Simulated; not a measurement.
**Abstraction of H: C2H6GeSi + GeH2(CH3)S → C2H5GeSi + GeH2(CH3)(SH)**

Gas-phase species: C2H6GeSi `[SiH3]C#[C][GeH3]`, singlet; GeH2(CH3)S, doublet; C2H5GeSi `[SiH2]C#[C][GeH3]`, doublet; GeH2(CH3)(SH), singlet. A radical takes H: the energy is the difference in strength between the Si–H bond broken and the S–H bond made.

Shapes, held fixed at every level: PBE0-D4/def2-TZVP. Flexible molecules stand in one conformer, not always the lowest. Programs: an electronic-structure code. Electronic energies: no zero-point or thermal term.

| level | kind | ΔE (kJ/mol) | core time (sum over the molecules) |
| --- | --- | --- | --- |
| HF/def2-SVP | Hartree–Fock | +33.7 | – |
| SPW92/def2-TZVPP | LDA | -22.9 | 18 s |
| r2SCAN-D4/def2-TZVPP | meta-GGA | -6.5 | 86 s |
| B3LYP-D4/def2-TZVPP | global hybrid | +5.3 | 61 s |
| BHLYP-D4/def2-TZVPP | global hybrid | +16.1 | 58 s |
| r2SCAN0-D4/def2-TZVPP | global hybrid | -1.3 | 89 s |
| B2PLYP/def2-TZVPP | double hybrid | +8.1 | 72 s |

B2PLYP/def2-TZVPP gives ΔE = +8.1 kJ/mol; the levels span -22.9 to +33.7. They disagree on the sign: 4 of 7 are positive. The median of the levels is +5.3. No measured value is set beside it here. Spin contamination: C2H5GeSi (⟨S²⟩ up to 0.87). Open shells run unrestricted. Relativity is left out for Ge. Outer-core shells of Ge are correlated, in sets that cover them unevenly. Core time is wall time times threads, on shared x86 and Arm servers, and rough.

Timing: 30 timed runs behind this (inputs of 8 to 10 atoms) needed 0.6 to 91 s of wall time each (median 4 s), on 2 to 4 threads of various AMD EPYC and Intel Xeon processors (where recorded). Some hosts were shared, so the times are rough. The program was a development build.
